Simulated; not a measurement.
Results at the PBE0-D4/def2-TZVP geometry: HOMO energy (PBE/def2-TZVPP) -6.82 eV; LUMO energy (PBE0/def2-TZVPP) -0.13 eV; LUMO energy (B3LYP/def2-TZVPP) -0.35 eV.

Each molecule was computed in one conformer, which needn't be the lowest.

(1) Which molecule gave them?
A. `CB(Cl)[SiH2]O`
B. `ClC[SiH2][GeH3]`
C. `[SiH3]C=S`
D. `C#C[SiH2]O`

Answers

(1) B. The others give `C#C[SiH2]O`: -7.05, -0.58, -0.81; `[SiH3]C=S`: -5.28, -2.80, -2.98; `CB(Cl)[SiH2]O`: -6.21, -1.75, -1.91.

B3LYP here is the variant with VWN-RPA as its local correlation; programs differ in this.

Wall times of runs on species here: PBE0-D4/def2-TZVP vibrational analysis (2 runs), 59 s to 1.7 min each. They ran on 2 threads of Arm Neoverse V1. Shared hosts; development build.
